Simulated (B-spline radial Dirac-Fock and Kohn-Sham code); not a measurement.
Calculated with an atomic code on a B-spline grid, using ΔSCF Dirac-Fock with Breit, self-energy and vacuum polarisation, finite nucleus, configuration average. Free neutral atoms.

**Question.** Order these X-ray lines by photon energy, lowest first.
A. Th Kα1
B. Cm Kβ2''
C. Md Kβ3
D. Cf Kα2
E. Au Kβ1
F. Os Kβ1

**Answer.** F (71404.4 eV), E (77969.9 eV), A (93342.3 eV), D (109827.5 eV), B (126720.6 eV), C (138512.9 eV).
